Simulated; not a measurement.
Values are calculated unless marked as measured or tabulated.
Removal energies from the californium ion Cf4+, [Rn] 5f8, by Delta-SCF beside the eigenvalue of the level emptied. Level of theory: non-relativistic Kohn-Sham, PBE, spin-polarised, spherical densities, point nucleus (a radial shooting solver on a logarithmic mesh with Libxc functionals). Open shells are filled with parallel spins first.

[
 {"removed from": "5f", "final configuration": "[Rn] 5f7", "Delta-SCF (eV)": "64.131", "-eigenvalue (eV)": "55.380"},
 {"removed from": "6p", "final configuration": "[Hg] 5f8 6p5", "Delta-SCF (eV)": "67.120", "-eigenvalue (eV)": "60.851"},
 {"removed from": "6s", "final configuration": "[Xe] 4f14 5d10 5f8 6s1 6p6", "Delta-SCF (eV)": "84.394", "-eigenvalue (eV)": "77.642"},
 {"removed from": "5d", "final configuration": "[Xe] 4f14 5d9 5f8 6s2 6p6", "Delta-SCF (eV)": "186.48", "-eigenvalue (eV)": "176.27"}
]

Cost: 5 timed runs behind this took 0.54 to 0.56 s of wall time each (median 0.55 s), on one thread (processor not recorded).
